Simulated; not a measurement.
Er4+, configuration [Kr] 4d10 4f10 5p6 5f2 (not the ground configuration).

Method: scalar-relativistic Kohn-Sham, MS2 meta-GGA, spin-unpolarised, spherical densities, finite nucleus; meta-GGA in the generalised Kohn-Sham scheme; Fermi nuclear charge, rms radius 5.2516 fm; computed with a radial shooting solver on a logarithmic mesh with Libxc functionals.

Energy parts (eV):
total: -355782.88
kinetic: 385689.31
electron-nucleus: -868605.40
Hartree: 134584.47
exchange-correlation: -7451.25

Orbitals (lengths in bohr, moments of r in powers of bohr; <r^-3> diverges for s and p1/2; r(90%) holds 90 % of the orbital's charge):
orbital,occ.,eigenvalue (eV),<r^-3>,r(90%)
1s,2,-57483.30,-,0.0369
2s,2,-9727.864,-,0.134
2p,6,-8606.889,14310,0.125
3s,2,-2243.796,-,0.330
3p,6,-1901.371,3084,0.336
3d,10,-1474.189,408.8,0.317
4s,2,-504.7713,-,0.727
4p,6,-391.6923,695.3,0.780
4d,10,-240.1776,78.34,0.867
4f,10,-74.0059,12.22,1.17
5s,0,-114.7034,-,1.67
5p,6,-85.3605,112.1,1.91
5d,0,-48.5663,8.944,2.51
5f,2,-20.9566,0.7010,4.51

The highest occupied level is 5f at -20.957 eV. The configuration is held as typed, so some empty levels lie below it. The electron density at the nucleus is 9.185e+05 e/bohr^3 (large components only). Summed over all electrons, <r^2> = 46.67 bohr^2, which gives a Langevin (diamagnetic) susceptibility term of -37 x 10^-6 cm^3/mol.

Cost: the calculation behind this took 0.16 s of wall time on one thread (processor not recorded).
